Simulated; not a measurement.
Abridged output of a molecular run:

```
Functional definition: HF
1059 factors; integrals over basis functions are off by at most 1.2e-3 eV
mean field evaluation 1: about -73214.3376 eV, gradient 3.3e1 eV
mean field evaluation 2: about -73214.3825 eV, gradient 3.3e1 eV
mean field evaluation 4: about -73217.0368 eV, gradient 4.1e0 eV
mean field evaluation 8: about -73217.0930 eV, gradient 3.5e-4 eV
mean field -73217.09304919 eV, -2690.6785412294 hartree, gradient 8.1e-6 eV, S^2 0.000000; 0 other end points of the search recorded, 0 dependent functions left out
16 core orbitals not correlated: weight in the atoms' cores, before any rotation towards them, 1.000 or more for the frozen orbitals, at most 0.000 for the correlated occupied ones
reference -73217.09304919 eV, -2690.6785412294 hartree; 18, 18 occupied and 74, 74 virtual orbitals, 1059 factors
second order -18.62774631 eV of doubles, -0.00000000 eV of singles
cycle   1  -19.11164984 eV  change   -4.8e-1 eV  update   1.1e-1
cycle   2  -19.70389811 eV  change   -5.9e-1 eV  update   3.4e-2
cycle   3  -19.83676032 eV  change   -1.3e-1 eV  update   1.8e-2
cycle   4  -19.82738232 eV  change    9.4e-3 eV  update   4.4e-3
cycle   5  -19.82850240 eV  change   -1.1e-3 eV  update   2.1e-3
cycle   6  -19.82879544 eV  change   -2.9e-4 eV  update   7.0e-4
cycle   7  -19.82843318 eV  change    3.6e-4 eV  update   3.0e-4
cycle   8  -19.82844274 eV  change   -9.6e-6 eV  update   1.1e-4
cycle   9  -19.82847846 eV  change   -3.6e-5 eV  update   3.9e-5
perturbative correction -0.55506070 eV, -0.0203981046 hartree
Total energy: -73237.47658835 eV, -2691.4276224771 hartree
```

Its atoms:

Z-matrix (Å, degrees):
```
C
As 1 1.953
H 1 1.092 2 108.8
H 1 1.090 2 109.1 3 -118.8
H 1 1.089 2 110.2 3 120.4
O 2 1.816 1 95.6 3 -161.7
H 2 1.531 1 94.2 3 -66.9
P 6 1.646 2 118.8 1 -134.5
H 8 1.426 6 98.2 2 138.3
H 8 1.427 6 99.0 2 -128.6
```

Question: Which basis set was used?
A. def2-SVP
B. cc-pV(Q+d)Z
C. def2-QZVPP
D. def2-TZVPP

Answer: A. It gives 108 functions.

Question: Write the keys of the input that set method, charge and spin (a neutral closed shell needs none for the last two).

Answer: 
```yaml
correlation: {method: ccsd_t}
```

Wall times of runs on this molecule (10 atoms): CCSD(T)/def2-SVP single point, 6 s; CCSD(T)/def2-TZVPP single point, 2.7 min. They ran on 4 threads (processor not recorded). The program was a development build.
